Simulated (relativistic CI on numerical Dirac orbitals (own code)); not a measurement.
Line list: Forbidden lines, At LXXVI

These numbers are calculated, not measured: Dirac-Coulomb-Breit CI, KLI orbitals optimised for each configuration, model QED (radiative potential, 1s self-energy scaled to tabulated hydrogen-like ionisation energies), unscaled Slater integrals (own radial code, finite nucleus).

CI space (outside the closed core 1s2): 2s²2p⁶, 2s²2p⁵3s, 2s²2p⁵3p, 2s²2p⁵3d, 2s2p⁶3s, 2s2p⁶3p, 2s2p⁶3d, 2s²2p⁵4s, 2s²2p⁵4p, 2s²2p⁵4d, 2s²2p⁵4f, 2s²2p⁴3s², 2s²2p⁴3s3p, 2s²2p⁴3s3d, 2s²2p⁴3p², 2s2p⁶4s. Levels of other configurations are missing.

```tsv
λ vac (Å)	Lower	Upper	Type	A (s⁻¹)	gf	Branching (%)
0.6559	2s²2p⁶ ¹S0 [1]	2s²2p⁵4f ³F2 [73]	E2	1.07e+13	3.45e-03	2.1
0.7620	2s²2p⁶ ¹S0 [1]	2s²2p⁵4f ¹D2 [59]	E2	1.79e+13	7.79e-03	3.6
0.7957	2s²2p⁶ ¹S0 [1]	2s2p⁶3d ¹D2 [37]	E2	3.14e+13	1.49e-02	28.2
0.8048	2s²2p⁶ ¹S0 [1]	2s2p⁶3d ³D2 [35]	E2	1.53e+13	7.43e-03	14.4
0.8287	2s²2p⁶ ¹S0 [1]	2s²2p⁵3d ³P°2 [30]	M2	1.32e+11	6.82e-05	12.9
0.8495	2s²2p⁶ ¹S0 [1]	2s²2p⁵3p ³D2 [26]	E2	2.78e+12	1.50e-03	29.8
1.0079	2s²2p⁶ ¹S0 [1]	2s²2p⁵3d ¹D°2 [15]	M2	3.97e+11	3.03e-04	53.4
1.0378	2s²2p⁶ ¹S0 [1]	2s²2p⁵3p ³P2 [8]	E2	2.22e+12	1.79e-03	25.1
1.1075	2s²2p⁶ ¹S0 [1]	2s²2p⁵3p ³D2 [5]	E2	2.20e+12	2.02e-03	98.0
1.1076	2s²2p⁶ ¹S0 [1]	2s²2p⁵3p ³P1 [4]	M1	1.42e+11	7.81e-05	75.4
1.1265	2s²2p⁶ ¹S0 [1]	2s²2p⁵3s ³P°2 [2]	M2	1.57e+10	1.50e-05	100.0
4.5673	2s²2p⁵3p ³P1 [4]	2s²2p⁵3p ³P0 [21]	M1	1.65e+11	5.18e-04	18.1
4.6404	2s²2p⁵3d ³F°4 [14]	2s²2p⁵3d ³F°3 [31]	M1	1.06e+11	2.39e-03	20.2
4.6612	2s²2p⁵3d ³F°3 [11]	2s²2p⁵3d ³F°2 [28]	M1	1.15e+11	1.87e-03	2.3
4.6626	2s²2p⁵3d ¹D°2 [15]	2s²2p⁵3d ³P°2 [30]	M1	6.34e+10	1.03e-03	6.2
4.6764	2s²2p⁵3p ³D2 [5]	2s²2p⁵3p ³D1 [20]	M1	1.35e+11	1.33e-03	55.1
4.6771	2s²2p⁵3d ³D°3 [16]	2s²2p⁵3d ³F°3 [31]	M1	4.52e+10	1.04e-03	8.6
4.6801	2s²2p⁵3s ¹P°1 [3]	2s²2p⁵3s ³P°0 [18]	M1	1.63e+11	5.35e-04	76.5
4.6834	2s²2p⁵3d ³D°3 [16]	2s²2p⁵3d ³P°2 [30]	M1	5.05e+10	8.30e-04	4.9
4.7432	2s²2p⁵3d ¹P°1 [17]	2s²2p⁵3d ³P°2 [30]	M1	4.74e+10	8.00e-04	4.6
```

Terms are leading LS components. Brackets give the number of a level in order of energy, since labels repeat. The list gives strong lines, with weight on those to low levels, among the lowest 77 of 231 levels, so that lines to higher ones, which can be the strongest, are missing. Levels whose partners in the same complex of configurations lie outside the list can be far off, and so can their lines. Rates are taken at the computed energies, electric ones in the length gauge.

At this charge energies of transitions that change n are usually good to better than 1 %, and those within a shell (Δn = 0) to a few per cent.

LS names give the leading component of a level, which can be under half, so a name can repeat, a term be missing and a line seem to break the LS rules.

Timing: the calculation behind this took 0.42 s (wall time) on one thread (processor not recorded).
